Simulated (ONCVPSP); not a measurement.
**Reading a pseudo-wave (einsteinium)**

Columns: radius, all-electron u(r) and pseudo u(r) of the 6s shell (level -69.18 eV) of einsteinium in the configuration [Xe] 4f14 5d10 5f10 6s2 6p6 6d1 7s1; LDA (Perdew-Zunger), scalar-relativistic, ONCV scheme, ONCVPSP 4.0.1.

| r (bohr) | all-electron | pseudo |
| --- | --- | --- |
| 0.132 | -0.1133 | 0.0207 |
| 0.265 | 0.3055 | 0.0775 |
| 0.398 | -0.4603 | 0.1922 |
| 0.530 | -0.5358 | 0.3618 |
| 0.663 | -0.0454 | 0.5657 |
| 0.795 | 0.4994 | 0.7641 |
| 0.928 | 0.8757 | 0.9229 |
| 1.060 | 1.0516 | 1.0141 |
| 1.193 | 1.0785 | 1.0314 |
| 1.325 | 1.0133 | 0.9829 |
| 1.458 | 0.9007 | 0.8875 |
| 1.590 | 0.7725 | 0.7688 |
| 1.723 | 0.6448 | 0.6442 |
| 1.855 | 0.5288 | 0.5287 |
| 1.988 | 0.4269 | 0.4268 |
| 2.120 | 0.3413 | 0.3412 |
| 2.252 | 0.2705 | 0.2705 |
| 2.385 | 0.2126 | 0.2125 |
| 2.518 | 0.1660 | 0.1660 |
| 2.650 | 0.1293 | 0.1293 |
| 2.782 | 0.1003 | 0.1003 |
| 2.915 | 0.0774 | 0.0774 |
| 3.048 | 0.0596 | 0.0596 |
| 3.180 | 0.0458 | 0.0458 |
| 3.312 | 0.0352 | 0.0351 |
| 3.445 | 0.0269 | 0.0269 |

Problem. How many radial nodes do the two functions have?

Solution. The all-electron 6s function has n − l − 1 = 5 (the table is too coarse to show those close to the nucleus); the pseudo-wave has 0, since the states of the same l below it are removed with the core.

Problem. At about which radius was the pseudo-wave matched?

Solution. 1.90 bohr, where the columns begin to agree (steps of 0.13 bohr).

Problem. Where does each function peak?

Solution. Outermost all-electron maximum near 1.19 bohr, pseudo maximum near 1.19 bohr (to the table’s step).

Problem. Is the pseudo-wave norm-conserving?

Solution. Yes: the ONCV scheme keeps the norm inside the radius equal to the all-electron one, which fixes the energy derivative of the logarithmic derivative at the level.

Cost: the ONCVPSP run behind this needed 5.3 s on one thread (processor not recorded).
